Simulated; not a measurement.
[Ni(CN)4]2- (NiC4N4²⁻). Charge -2, multiplicity 1. Geometry PBE-D4/def2-SVPD; atoms count from 1.

```xyz
9

Ni    0.0001   -0.0002    0.0000
C     1.4661    1.1613    0.1374
N     2.3917    1.8928    0.2242
C     0.1395    0.0451   -1.8697
N     0.2262    0.0750   -3.0490
C    -1.4639   -1.1641   -0.1374
N    -2.3868   -1.8990   -0.2238
C    -0.1414   -0.0427    1.8696
N    -0.2316   -0.0684    3.0487
```

A multiply charged anion in the gas phase is held together partly by the finite basis. The highest occupied level of the charge -2 singlet lies above zero (up to 0.23 eV). By energy differences its removal costs 0.79 eV (vertical, to the charge -1 doublet, at PBE0-D4/def2-TZVPD), and other spins of that charge weren't run; a positive level beside a positive removal energy at the same level points to self-interaction error.

Estimate the Mulliken populations from the PBE0/def2-TZVPD orbitals of the program.


| atom | charge (e) | d electrons |
| --- | --- | --- |
| Ni1 | -0.13 | 8.25 |
| C2 | 0.14 | – |
| N3 | -0.61 | – |
| C4 | 0.14 | – |
| N5 | -0.61 | – |
| C6 | 0.14 | – |
| N7 | -0.61 | – |
| C8 | 0.14 | – |
| N9 | -0.61 | – |
Mulliken values and Mayer orders depend strongly on the basis. With diffuse functions, as here, like atoms can get unlike values, and bond orders can come out too low or too high.

And the Mayer bond orders between bonded heavy atoms (over 0.3)?

Ni1–C2 0.77 (1.88 Å); Ni1–C4 0.77 (1.88 Å); Ni1–C6 0.77 (1.88 Å); Ni1–C8 0.77 (1.88 Å); C2–N3 1.88 (1.18 Å); C4–N5 1.88 (1.18 Å); C6–N7 1.88 (1.18 Å); C8–N9 1.88 (1.18 Å).
